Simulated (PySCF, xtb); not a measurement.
Al2(mu-OH)2(H)4 (Al2H6O2), SMILES [OH][AlH2].[OH][AlH2] (of the two monomers; the molecule is their bridged dimer), neutral, multiplicity 1.

GFN2-xTB in xtb 6.7.1 at its own geometry gives an orbital gap of 6.05 eV and a dipole moment of 0.00 D.

Geometry optimised at TPSSh-D3(BJ)/def2-SVP. The geometry has at least one imaginary mode, so it is a saddle point at that level. The isomer is the one that the SMILES or the coordinates give; other isomers of the formula were not compared.

Question: What does CAM-B3LYP/def2-TZVP (PySCF) give? (The exact figures need the calculation; the answer reports its results.)

Answer: gap 9.35 eV (levels -9.11 and 0.24 eV), dipole 0.00 D.
